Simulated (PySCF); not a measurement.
Be2O, SMILES [Be][O][Be] (connectivity only; charge and spin as stated), neutral, multiplicity 1. Atoms are numbered in the order given.

```xyz
3

Be     0.0000     0.0000    -1.4049
O      0.0000     0.0000     0.0000
Be     0.0000     0.0000     1.4049
```

Geometry optimised at B3LYP-D3(BJ)/def2-TZVPD. A frequency run showed that this geometry is not a minimum.

Level of theory: HF/def2-TZVPD run with PySCF.

ESP charges are fitted to the potential on shells at 1.4 to 2.0 van der Waals radii. Atomic charges (e):

```tsv
atom	ESP fit	IAO	meta-Löwdin
Be1	0.11	0.93	0.88
O2	-0.22	-1.87	-1.76
Be3	0.11	0.93	0.88
```
